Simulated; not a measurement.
`BCC(O)[SiH3]` + `N=CCl` → `[SiH3]/N=C/Cl` + `BCCO`  (ligand exchange at the Si–C bond)

Isolated molecules relaxed with PBE0-D4/def2-TZVP; ΔE leaves out vibrations. CCSD(T)/CBS is the MP2 limit (def2-TZVPP, def2-QZVPP) plus CCSD(T) − MP2 in def2-TZVPP, frozen cores. This one scheme is used for every species. Functionals use def2-TZVPP. B3LYP here is the variant with VWN-RPA as its local correlation; programs differ in this. One conformer a species, not always the lowest.

`BCC(O)[SiH3]`:

Z-matrix (Å, degrees):
```
C
C 1 1.519
B 1 1.556 2 114.8
H 1 1.096 2 110.9 3 128.4
H 1 1.105 2 109.8 3 -116.4
Si 2 1.899 1 113.4 3 177.6
O 2 1.431 1 105.8 3 -61.4
H 2 1.101 1 108.0 3 56.2
H 3 1.198 1 120.6 2 160.3
H 3 1.198 1 120.4 2 -24.2
H 6 1.490 2 110.8 1 -67.8
H 6 1.491 2 109.2 1 172.6
H 6 1.486 2 109.9 1 53.2
H 7 0.961 2 109.0 1 174.0
```

`N=CCl`:

Z-matrix (Å, degrees):
```
C
N 1 1.247
Cl 1 1.729 2 121.0
H 1 1.091 2 128.0 3 180.0
H 2 1.019 1 110.5 3 -180.0
```

`[SiH3]/N=C/Cl`:

Z-matrix (Å, degrees):
```
Si
N 1 1.740
H 1 1.492 2 111.9
H 1 1.482 2 107.7 3 120.7
H 1 1.482 2 107.6 3 -120.7
C 2 1.238 1 125.6 3 -0.1
Cl 6 1.747 2 122.3 1 -180.0
H 6 1.094 2 128.1 1 0.0
```

`BCCO`:

Z-matrix (Å, degrees):
```
C
C 1 1.515
B 1 1.550 2 117.8
H 1 1.099 2 111.5 3 -130.0
H 1 1.107 2 108.9 3 116.3
O 2 1.413 1 113.7 3 -169.3
H 2 1.092 1 109.9 3 -51.2
H 2 1.099 1 109.9 3 66.1
H 3 1.199 1 121.5 2 13.5
H 3 1.197 1 120.0 2 -169.4
H 6 0.961 2 108.3 1 -59.4
```

```tsv
level	ΔE (eV)
PBE-D4	-0.64
r2SCAN-D4	-0.71
ωB97M-V	-0.67
B3LYP	-0.78
HF/def2-QZVPP	-0.88
MP2/def2-QZVPP	-0.74
MP2/CBS(def2)	-0.73
CCSD/CBS(def2)	-0.70
```

What does CCSD(T)/CBS give? (An estimate is asked.)

The calculation gave: -0.68 eV. The listed levels differ from it by 0.04, -0.03, 0.01, -0.10, -0.20, -0.06, -0.05, -0.02 eV.

Largest T1 diagnostic among the species: 0.013.

The D4 term adds +0.05 eV with B3LYP and +0.03 eV with PBE0; it sums over pairs of atoms, weighted by their polarisabilities, and B3LYP, whose exchange is more repulsive, gets the larger term. In def2-TZVPP, CCSD(T) changes the Hartree–Fock value by +0.20 eV (the triples alone add +0.02 eV) and MP2 changes it by +0.14 eV.

CCSD(T)/CBS has its own doubt, a few kJ/mol and more with outer-core shells, so smaller differences from it don't rank the levels.

Wall-clock times of runs on species here (5 to 14 atoms): PBE-D4/def2-TZVPP single point (4 runs), 1.1 to 3.7 s each on 2 to 4 threads; r2SCAN-D4/def2-TZVPP single point (4 runs), 2.4 to 7.5 s each on 2 to 4 threads; B97M-V/def2-TZVPP single point (3 runs), 4 to 9 s each on 2 threads; MP2/def2-QZVPP single point (3 runs), 15 to 54 s each on 2 to 4 threads; PBE0-D4/def2-TZVP relaxation (4 runs), 9.5 to 43 s each on 2 to 4 threads; PBE0-D4/def2-TZVP vibrational analysis (3 runs), 28 to 90 s each on 2 threads. They ran on various Arm Neoverse and Intel Xeon processors. The hosts were shared, so the times are rough. The program was a development build.
